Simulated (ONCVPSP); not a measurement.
**Transferability test, ONCV potential for Pa**

```
Element                 : Pa (Z = 91)
Generator               : ONCVPSP 4.0.1
Type                    : optimised norm-conserving Vanderbilt (ONCV)
Functional              : PBE
Relativity              : scalar-relativistic
Frozen core             : [Xe] 4f14 5d10
Valence charge          : 13
Reference configuration : 5f2 6s2 6p6 6d1 7s2
Partial waves           : 6s+7s: rc 2.55 bohr, ncon 5, nbas 10, qcut 3.6 1/bohr, 2 projectors; 6p: rc 3.05 bohr, ncon 3, nbas 8, qcut 5.6 1/bohr, 1 projector; 6d: rc 2.85 bohr, ncon 4, nbas 9, qcut 2.9 1/bohr, 2 projectors, debl 3.1 Ha; 5f: rc 1.50 bohr, ncon 4, nbas 9, qcut 11.1 1/bohr, 2 projectors, debl 1.9 Ha
Local potential         : polynomial inside 1.15 bohr (lpopt 5, dvloc0 0 Ha)
Core correction         : Teter function fitted to the true core (icmod 2), fcfact 0.4
```

Energies are relative to the spin-unpolarised reference configuration 5f2 6s2 6p6 6d1 7s2; without spin polarisation the order of configurations can differ from experiment. Not all tests gave a result: 1 of 4 tests not solved or not reliable.

```json
{"valence configuration": "5f2 6s2 6p6 6d1 7s1", "charge": "+1", "ΔE all-electron (eV)": "6.589", "error AE − PS (meV)": "-4.4"}
{"valence configuration": "5f2 6s2 6p6 6d1 7s0", "charge": "+2", "ΔE all-electron (eV)": "18.414", "error AE − PS (meV)": "-14"}
{"valence configuration": "5f2 6s2 6p6 6d1.5 7s1.5", "charge": "0", "ΔE all-electron (eV)": "0.914", "error AE − PS (meV)": "-3.7"}
```

Levels in the configuration 5f2 6s2 6p6 6d1.5 7s1.5:

| level | all-electron (eV) | pseudo (eV) |
| --- | --- | --- |
| 5f | -1.942 | -1.970 |
| 6s | -45.230 | -45.278 |
| 6p | -21.997 | -22.002 |
| 6d | -2.127 | -2.121 |
| 7s | -3.991 | -3.994 |

Note: ghosts flagged at negative energy: s at -183.4 eV, p at -111.3 eV; GHOST(+) flagged for d at 77.8 eV. A true bound ghost makes a file unfit for plane-wave use.

The ONCVPSP run behind this took 4.5 s (wall time) on one thread (processor not recorded).
